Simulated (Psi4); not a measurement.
H₂BF₃S, singlet, at a GFN2-xTB geometry.

The Psi4 input:
```
memory 2 GB

molecule mol {
0 1
  B     0.569146    0.496017   -0.016036
  F     1.510091   -0.199044   -0.625709
  F     0.634668    0.584300    1.307499
  F     0.004027    1.498567   -0.662575
  S    -1.217308   -1.080386   -0.106447
  H    -0.725416   -1.796921    0.904358
  H    -1.982457   -0.351400    0.706042
}

set basis pcseg-1
set reference rhf
set freeze_core true

energy('mp2')
print_variables()
```

Problem. What does this run give for the total energy, nuclear repulsion energy?

Solution. 
```yaml
total_energy: -722.5225 Eh
nuclear_repulsion_energy: 231.4481 Eh
```
